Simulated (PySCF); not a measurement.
## Electron correlation in Po²⁺ (polonium, charge +2)

Starting occupation: [Xe] 4f14 5d10 6s2 6p2, 6p1/2 with m_j = -1/2, +1/2. Computed with PySCF 2.14 in x2c-QZVPPall-2c, with X2C-1e with screened-nucleus spin-orbit coupling, Gaussian nucleus. Frozen: [Kr] 4d10 4f14; 22 electrons correlated; the 56 highest virtual spinors left out.

MP2 pair energies summed by pair of shells (mhartree):

| pair | energy | share (%) |
| --- | --- | --- |
| 5d3/2-5d5/2 | -133.66 | 20.1 |
| 5d5/2-5d5/2 | -97.97 | 14.8 |
| 5d5/2-6s1/2 | -52.79 | 8.0 |
| 5d3/2-5d3/2 | -41.94 | 6.3 |
| 5d5/2-5p3/2 | -39.76 | 6.0 |
| 5d5/2-6p1/2 | -34.64 | 5.2 |
| 5d3/2-6s1/2 | -32.89 | 5.0 |
| 5d3/2-5p3/2 | -27.88 | 4.2 |
| 5d3/2-6p1/2 | -21.90 | 3.3 |
| 6p1/2-6s1/2 | -21.60 | 3.3 |
| 5d5/2-5p1/2 | -18.33 | 2.8 |
| 5p3/2-5p3/2 | -15.81 | 2.4 |
| 6s1/2-6s1/2 | -15.05 | 2.3 |
| 6p1/2-6p1/2 | -14.30 | 2.2 |
| 5p1/2-5p3/2 | -14.11 | 2.1 |
| 5d5/2-5s1/2 | -13.34 | 2.0 |
| 5d3/2-5p1/2 | -12.58 | 1.9 |
| 5p3/2-5s1/2 | -10.47 | 1.6 |
| 5p3/2-6s1/2 | -9.12 | 1.4 |
| 5d3/2-5s1/2 | -8.97 | 1.4 |
| 5p3/2-6p1/2 | -6.41 | 1.0 |
| 5p1/2-5s1/2 | -5.23 | 0.8 |
| 5p1/2-5p1/2 | -4.05 | 0.6 |
| 5p1/2-6s1/2 | -3.13 | 0.5 |
| 5s1/2-5s1/2 | -3.09 | 0.5 |
| 5p1/2-6p1/2 | -2.00 | 0.3 |
| 5s1/2-6s1/2 | -1.52 | 0.2 |
| 5s1/2-6p1/2 | -0.91 | 0.1 |

Total MP2 correlation energy: -663.45 mhartree.

This basis was not built for core-valence correlation, so the inner-shell part is incomplete.

The PySCF run behind this needed 3.6 s on 4 threads of Arm Neoverse V1. The host was shared with other jobs. Work shared with other runs, such as the integrals, isn't counted.
